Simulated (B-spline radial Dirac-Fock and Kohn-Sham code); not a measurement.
**Core and valence levels of Mt¹⁸⁺**

System: Mt¹⁸⁺ in the configuration [Rn] 5f5 (tabulated as the ground configuration, which this calculation does not bear out); nuclear rms radius 6.0196 fm (A = 277).

The run's input, task.json:

```json
{"items": [{
  "Z": 109,
  "q": 18,
  "cfg": [[1, 0, 2], [2, 0, 2], [2, 1, 6], [3, 0, 2], [3, 1, 6], [3, 2, 10], [4, 0, 2], [4, 1, 6], [4, 2, 10], [4, 3, 14], [5, 0, 2], [5, 1, 6], [5, 2, 10], [5, 3, 5], [6, 0, 2], [6, 1, 6]],
  "A": 277,
  "rrms": 6.0196,
  "do": ["binding"]
}]}
```

Launch: `python xray_run.py task.json out`

These are calculated numbers from a radial finite-basis atomic code; the model is Dirac-Fock energy differences between relaxed states, corrected for Breit and QED terms. Electron correlation is not included. Energies are counted from the vacuum level.

All terms are in eV, carry their sign (relaxation lowers the binding energy) and add up to the binding energy; ⟨r⟩ is the mean radius of the orbital in the initial state.

| subshell | −ε (Koopmans) | relaxation | Gaunt | retardation | self-energy | vacuum polarisation | binding energy | ⟨r⟩ (bohr) |
| --- | --- | --- | --- | --- | --- | --- | --- | --- |
| 1s | 179225.2 | -117.00 | -984.52 | 95.44 | -714.21 | 237.21 | 177742.2 | 0.010 |
| 2s | 36496.2 | -65.60 | -133.89 | 11.37 | -133.34 | 44.32 | 36219.0 | 0.042 |
| 2p1/2 | 35444.8 | -73.40 | -220.92 | 16.69 | -22.41 | 7.31 | 35152.1 | 0.033 |
| 2p3/2 | 26144.5 | -62.17 | -123.34 | 32.60 | -11.89 | -1.25 | 25978.5 | 0.046 |
| 3s | 10119.3 | -34.63 | -28.99 | 2.71 | -30.96 | 10.70 | 10038.1 | 0.112 |
| 3p1/2 | 9624.3 | -36.85 | -46.34 | 2.67 | -6.94 | 2.67 | 9539.5 | 0.104 |
| 3p3/2 | 7372.9 | -30.94 | -25.25 | 7.03 | -3.44 | -0.41 | 7319.8 | 0.127 |
| 3d3/2 | 6614.5 | -35.35 | -19.73 | 2.07 | 1.67 | -0.45 | 6562.7 | 0.108 |
| 3d5/2 | 6218.9 | -33.62 | -14.04 | 2.25 | 0.75 | -0.41 | 6173.8 | 0.115 |
| 4s | 3196.8 | -14.26 | -7.53 | 0.72 | -8.74 | 3.05 | 3170.0 | 0.240 |
| 4p1/2 | 2958.4 | -14.69 | -12.01 | 0.64 | -1.77 | 0.74 | 2931.3 | 0.236 |
| 4p3/2 | 2315.8 | -11.82 | -5.88 | 1.84 | -0.83 | -0.16 | 2299.0 | 0.277 |
| 4d3/2 | 1946.2 | -12.48 | -3.83 | 0.33 | 0.57 | -0.16 | 1930.6 | 0.269 |
| 4d5/2 | 1838.7 | -11.74 | -2.38 | 0.40 | 0.32 | -0.15 | 1825.1 | 0.280 |
| 4f5/2 | 1354.0 | -13.27 | -0.54 | -0.12 | 0.58 | -0.13 | 1340.5 | 0.260 |
| 4f7/2 | 1323.1 | -12.87 | 0.14 | -0.10 | 0.47 | -0.12 | 1310.6 | 0.265 |
| 5s | 1122.1 | -4.37 | -2.05 | 0.18 | -2.54 | 0.90 | 1114.2 | 0.476 |
| 5p1/2 | 1013.8 | -4.27 | -3.20 | 0.14 | -0.44 | 0.20 | 1006.3 | 0.484 |
| 5p3/2 | 828.2 | -3.14 | -1.45 | 0.51 | -0.18 | -0.06 | 823.9 | 0.558 |
| 5d3/2 | 664.1 | -2.92 | -0.75 | 0.06 | 0.20 | -0.06 | 660.7 | 0.587 |
| 5d5/2 | 635.5 | -2.66 | -0.39 | 0.08 | 0.13 | -0.05 | 632.6 | 0.608 |
| 5f | 443.5 | -2.11 | 0.19 | -0.04 | 0.16 | -0.04 | 441.6 | 0.678 |
| 6s | 477.7 | -0.72 | -0.63 | 0.05 | -0.80 | 0.29 | 475.9 | 0.896 |
| 6p1/2 | 430.1 | -0.72 | -0.95 | 0.04 | -0.13 | 0.06 | 428.4 | 0.930 |
| 6p3/2 | 372.6 | -0.46 | -0.43 | 0.16 | -0.04 | -0.02 | 371.8 | 1.055 |

For the deepest level, K (1s), the Breit terms make up -0.500 % of the binding energy, QED -0.268 % and orbital relaxation -0.066 %.

Spin-orbit splittings: 2p 9173.6 eV, 3p 2219.7 eV, 3d 388.8 eV, 4p 632.3 eV, 4d 105.5 eV, 4f 29.94 eV, 5p 182.4 eV, 5d 28.03 eV.
